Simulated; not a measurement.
C2H5N, SMILES `C[C]N` (charge 0, multiplicity 3).

Cartesian coordinates (Å):
```xyz
8

C     -1.1240    -0.1247    -0.2362
C      0.2804    -0.3715    -0.6320
N      1.3974     0.2193    -0.0926
H     -1.4009     0.9311    -0.3701
H     -1.2936    -0.3691     0.8225
H     -1.8066    -0.7293    -0.8337
H      1.9225     0.8333    -0.7054
H      2.0249    -0.3890     0.4217
```
Charge 0, spin multiplicity 3.

Question: Give the natural occupations of the active orbitals, the CASSCF energy and the corrected energy for frozen-core fic-MRCISD+Q@CASSCF(6e,6o)/cc-pVTZ // B3LYP-D3(BJ)/def2-TZVP.

Answer: 
```
Quantity                                             Result
-----------------------  ----------------------------------
natural occupations      1.98, 1.98, 1.00, 1.00, 0.02, 0.01
CASSCF energy                                  -133.0842 Ha
corrected energy                               -133.5911 Ha
weight of the reference                               0.887
```
